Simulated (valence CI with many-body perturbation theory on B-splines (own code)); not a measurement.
**Mc XXXIII: E2, M1 decay**

Level of theory: relativistic CI+MBPT: five valence electrons over a frozen Dirac-Fock core [Xe] 4f14 5d10, radial functions for each j: 7 s, 7 p, 7 d, 7 f, 4 g, 2 h, with the one-electron correlation potential Σ1 (screened to all orders), the two-electron term Σ2, the three-electron term Σ3, Breit, model QED; selected single and double excitations, second order for the rest (own B-spline code, finite nucleus).

The last digits are not significant, and no measured levels were compared; by estimate large intervals hold to a few tenths of a per cent, small ones and those within an open d or f shell to about a per cent. Core correlation moves these levels by up to 19000 cm⁻¹, and in measured spectra 5 to 20 % of such shifts remained as error; rates that hang on mixing are uncertain with them. Among the levels kept, up to 370 cm⁻¹ of a level comes from second order outside the variational space, and about a tenth of that is noise between levels of different J, which matters for small intervals. The start configuration was taken from a lighter ion of the sequence.

Lines 51 to 100 of 120 in falling wavelength, among levels below 22.402 eV, chosen from the decays that carry over 1 % of a level's rate. Wavelengths and rates use the calculated energies. Electric multipoles are in the length gauge, E1 and E2 with the static RPA response of the core. S is in atomic units (e²a₀⁴ for E2 and M2, e²a₀⁶ for E3), for M1 in squared Bohr magnetons. Weak lines are less certain than strong ones. Lines between different terms over intervals too small for the method are left out, as are lines whose strength nearly cancels. Where a level lies close to another of its J and parity, the split of strength between their lines is uncertain. The highest levels of a list are the least certain.

Levels are named by their leading jj configuration (3d3/2^4 stands for four electrons in 3d with j = 3/2), which in mixed levels can hold well under half, so a name can repeat and another be missing. Letters in brackets count levels of one name in rising energy.

| λ vac (nm) | Upper | Lower | Type | A (s⁻¹) | S (a.u.) |
| --- | --- | --- | --- | --- | --- |
| 165.5 | (5f5/2^3 5f7/2^2) J=11/2 [a] | (5f5/2^4 5f7/2) J=11/2 [a] | M1 | 3.77e+03 | 7.60e+00 |
| 164.8 | (5f5/2^3 5f7/2^2) J=13/2 [a] | (5f5/2^4 5f7/2) J=13/2 | M1 | 5.43e+03 | 1.26e+01 |
| 162.1 | (5f5/2^3 5f7/2 6s) J=3/2 | (5f5/2^4 6s) J=3/2 | M1 | 2.96e+03 | 1.87e+00 |
| 156.2 | (5f5/2^3 5f7/2^2) J=13/2 [a] | (5f5/2^4 5f7/2) J=11/2 [a] | M1 | 3.19e+03 | 6.30e+00 |
| 154.6 | (5f5/2^4 5f7/2) J=7/2 [a] | (5f5/2^5) J=5/2 | M1 | 1.09e+04 | 1.19e+01 |
| 154.4 | (5f5/2^3 5f7/2 6s) J=5/2 [a] | (5f5/2^4 6s) J=3/2 | M1 | 8.27e+02 | 6.77e-01 |
| 153.3 | (5f5/2^3 5f7/2^2) J=5/2 [b] | (5f5/2^4 5f7/2) J=7/2 [b] | M1 | 1.84e+03 | 1.48e+00 |
| 151.1 | (5f5/2^3 5f7/2 6s) J=7/2 [b] | (5f5/2^4 6s) J=5/2 | M1 | 9.23e+03 | 9.45e+00 |
| 150.9 | (5f5/2^3 5f7/2^2) J=11/2 [b] | (5f5/2^4 5f7/2) J=9/2 [b] | M1 | 7.91e+02 | 1.21e+00 |
| 150.4 | (5f5/2^3 5f7/2^2) J=11/2 [a] | (5f5/2^4 5f7/2) J=9/2 [a] | M1 | 6.77e+03 | 1.02e+01 |
| 150.0 | (5f5/2^3 5f7/2^2) J=15/2 [a] | (5f5/2^4 5f7/2) J=15/2 | M1 | 8.48e+03 | 1.70e+01 |
| 149.5 | (5f5/2^3 5f7/2^2) J=7/2 [b] | (5f5/2^4 5f7/2) J=7/2 [b] | M1 | 1.36e+03 | 1.35e+00 |
| 146.4 | (5f5/2^3 5f7/2^2) J=9/2 [b] | (5f5/2^4 5f7/2) J=7/2 [b] | M1 | 3.09e+03 | 3.59e+00 |
| 145.9 | (5f5/2^3 5f7/2 6s) J=5/2 [b] | (5f5/2^4 6s) J=5/2 | M1 | 1.44e+03 | 9.92e-01 |
| 142.8 | (5f5/2^4 5f7/2) J=5/2 [a] | (5f5/2^5) J=5/2 | M1 | 9.34e+03 | 6.05e+00 |
| 138.3 | (5f5/2^3 5f7/2^2) J=3/2 [a] | (5f5/2^4 5f7/2) J=1/2 | M1 | 8.88e+03 | 3.48e+00 |
| 136.9 | (5f5/2^3 5f7/2^2) J=9/2 [c] | (5f5/2^4 5f7/2) J=7/2 [b] | M1 | 3.25e+03 | 3.09e+00 |
| 136.1 | (5f5/2^4 5f7/2) J=3/2 [a] | (5f5/2^5) J=5/2 | M1 | 5.62e+03 | 2.10e+00 |
| 135.6 | (5f5/2^3 5f7/2 6s) J=9/2 [a] | (5f5/2^4 6s) J=7/2 | M1 | 9.65e+03 | 8.93e+00 |
| 135.4 | (5f5/2^3 5f7/2 6s) J=5/2 [b] | (5f5/2^4 6s) J=3/2 | M1 | 3.86e+03 | 2.13e+00 |
| 134.7 | (5f5/2^3 5f7/2^2) J=5/2 [a] | (5f5/2^4 5f7/2) J=3/2 [a] | M1 | 6.20e+03 | 3.38e+00 |
| 134.0 | (5f5/2^3 5f7/2^2) J=17/2 [a] | (5f5/2^4 5f7/2) J=15/2 | M1 | 7.54e+03 | 1.21e+01 |
| 133.3 | (5f5/2^3 5f7/2^2) J=1/2 | (5f5/2^4 5f7/2) J=1/2 | M1 | 2.40e+03 | 4.22e-01 |
| 131.7 | (5f5/2^4 5f7/2) J=7/2 [c] | (5f5/2^4 5f7/2) J=9/2 [a] | M1 | 1.42e+03 | 9.62e-01 |
| 130.8 | (5f5/2^3 5f7/2^2) J=15/2 [b] | (5f5/2^4 5f7/2) J=13/2 | M1 | 5.12e+03 | 6.81e+00 |
| 128.8 | (5f5/2^3 5f7/2^2) J=5/2 [a] | (5f5/2^4 5f7/2) J=5/2 [a] | M1 | 1.01e+04 | 4.79e+00 |
| 125.6 | (5f5/2^3 5f7/2^2) J=7/2 [b] | (5f5/2^4 5f7/2) J=9/2 [a] | M1 | 5.02e+03 | 2.95e+00 |
| 125.5 | (5f5/2^3 5f7/2^2) J=9/2 [c] | (5f5/2^4 5f7/2) J=11/2 [a] | M1 | 1.11e+03 | 8.16e-01 |
| 125.4 | (5f5/2^3 5f7/2^2) J=3/2 [a] | (5f5/2^4 5f7/2) J=3/2 [a] | M1 | 5.22e+03 | 1.53e+00 |
| 125.0 | (5f5/2^3 5f7/2^2) J=11/2 [b] | (5f5/2^4 5f7/2) J=13/2 | M1 | 5.67e+02 | 4.92e-01 |
| 124.5 | (5f5/2^3 5f7/2^2) J=9/2 [a] | (5f5/2^4 5f7/2) J=7/2 [a] | M1 | 1.95e+04 | 1.39e+01 |
| 123.6 | (5f5/2^3 5f7/2 6s) J=9/2 [b] | (5f5/2^4 6s) J=9/2 | M1 | 7.66e+03 | 5.37e+00 |
| 123.6 | (5f5/2^4 5f7/2) J=1/2 | (5f5/2^5) J=5/2 | E2 | 3.32e+00 | 1.71e-02 |
| 123.4 | (5f5/2^3 5f7/2^2) J=9/2 [b] | (5f5/2^4 5f7/2) J=9/2 [a] | M1 | 1.79e+03 | 1.24e+00 |
| 123.0 | (5f5/2^3 5f7/2^2) J=13/2 [b] | (5f5/2^4 5f7/2) J=13/2 | M1 | 8.94e+02 | 8.63e-01 |
| 121.5 | (5f5/2^3 5f7/2^2) J=17/2 [b] | (5f5/2^4 5f7/2) J=13/2 | E2 | 1.49e-01 | 6.36e-03 |
| 121.2 | (5f5/2^3 5f7/2^2) J=1/2 | (5f5/2^4 5f7/2) J=3/2 [a] | M1 | 1.33e+04 | 1.76e+00 |
| 120.4 | (5f5/2^3 5f7/2^2) J=5/2 [a] | (5f5/2^4 5f7/2) J=7/2 [a] | M1 | 7.56e+03 | 2.94e+00 |
| 120.2 | (5f5/2^3 5f7/2^2) J=3/2 [a] | (5f5/2^4 5f7/2) J=5/2 [a] | M1 | 1.20e+03 | 3.10e-01 |
| 119.9 | (5f5/2^3 5f7/2^2) J=11/2 [b] | (5f5/2^4 5f7/2) J=11/2 [a] | M1 | 1.85e+03 | 1.42e+00 |
| 119.4 | (5f5/2^3 5f7/2 6s) J=7/2 [a] | (5f5/2^4 6s) J=7/2 | M1 | 7.89e+03 | 3.98e+00 |
| 118.1 | (5f5/2^3 5f7/2^2) J=13/2 [b] | (5f5/2^4 5f7/2) J=11/2 [a] | M1 | 7.85e+02 | 6.72e-01 |
| 117.9 | (5f5/2^3 5f7/2^2) J=7/2 [a] | (5f5/2^4 5f7/2) J=5/2 [a] | M1 | 1.12e+04 | 5.46e+00 |
| 116.6 | (5f5/2^3 5f7/2 6s) J=11/2 [b] | (5f5/2^4 6s) J=9/2 | M1 | 2.39e+03 | 1.69e+00 |
| 116.6 | (5f5/2^3 5f7/2^2) J=9/2 [c] | (5f5/2^4 5f7/2) J=9/2 [a] | M1 | 7.07e+02 | 4.15e-01 |
| 115.4 | (5f5/2^3 5f7/2^2) J=13/2 [c] | (5f5/2^4 5f7/2) J=11/2 [a] | M1 | 2.66e+03 | 2.12e+00 |
| 112.7 | (5f5/2^3 5f7/2^2) J=19/2 | (5f5/2^4 5f7/2) J=15/2 | E2 | 7.03e-01 | 2.28e-02 |
| 111.8 | (5f5/2^3 5f7/2^2) J=11/2 [b] | (5f5/2^4 5f7/2) J=9/2 [a] | M1 | 5.14e+02 | 3.19e-01 |
| 110.8 | (5f5/2^3 5f7/2^2) J=7/2 [a] | (5f5/2^4 5f7/2) J=7/2 [a] | M1 | 3.64e+03 | 1.47e+00 |
| 110.1 | (5f5/2^3 5f7/2^2) J=13/2 [b] | (5f5/2^4 5f7/2) J=15/2 | M1 | 3.49e+03 | 2.42e+00 |

Timing: a run of the calculation behind this took 28 min of wall time on one thread of Arm Neoverse V1. The host was shared with other jobs.
